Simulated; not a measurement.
Reactions of `[CH3][SnH]([NH2])[Cl]`.

Gas-phase electronic energies from the program, PBE0-D4/def2-TZVP geometries. CCSD(T)/CBS adds triple-zeta CCSD(T) − MP2 to the extrapolated MP2 energy (def2 sets, frozen cores). This one scheme is used for every species, atoms too. DFT in def2-TZVPP. Open shells (•) are unrestricted, without spin–orbit coupling. Spin–orbit coupling would lower the free atoms: a little for C, Cl; strongly for Sn. def2 core potentials past Kr. For Sn outer-core shells are correlated without core-valence functions, so the limit isn't a true one: a few kJ/mol of doubt a bond, and 10 to 20 or more in all where bonds break to atoms. Each species was taken in one conformer, which may not be the lowest.

```
                                                                                   reaction  B2PLYP (kJ/mol)  CCSD(T)/def2-SVP (kJ/mol)
`[CH3][SnH]([NH2])[Cl]` + `FBN([SiH3])[SiH3]` → `[NH2][SnH]([F])[Cl]` + `CBN([SiH3])[SiH3]`               73                         81
                                            `[CH3][SnH]([NH2])[Cl]` → CH₄ + `[NH2][Sn][Cl]`              -84                        -68
                                     `[CH3][SnH]([NH2])[Cl]` + H₂ → `[CH3][SnH2][Cl]` + NH₃              -23                        -31
                               `[CH3][SnH]([NH2])[Cl]` + H–F → `[CH3][SnH]([NH2])[F]` + HCl               27                         24
                                       `[CH3][SnH]([NH2])[Cl]` → C• + Cl• + 6 H• + N• + Sn•             3142                       2948
```

(1) Give the CCSD(T)/CBS values in the same order. (An estimate is asked.)

Largest T1 diagnostic: 0.016, for `[NH2][Sn][Cl]`.

Results:

(1) The program gave: 74, -57, -16, 35, 3213 kJ/mol.

Wall times of runs on species here (2 to 15 atoms): PBE0-D4/def2-TZVPP single point (12 runs), 0.05 to 9.5 s each on 2 to 4 threads, plus one NVIDIA H100 GPU for one of the runs; PBE0-D4/def2-TZVP vibrational analysis (12 runs), 0.15 s to 3.5 min each on 2 to 4 threads, plus one NVIDIA H100 GPU for one of the runs. They ran on AMD EPYC 7R13 or Arm Neoverse V1 (where recorded). Some hosts and some GPUs were shared with other jobs. The program was a development build.
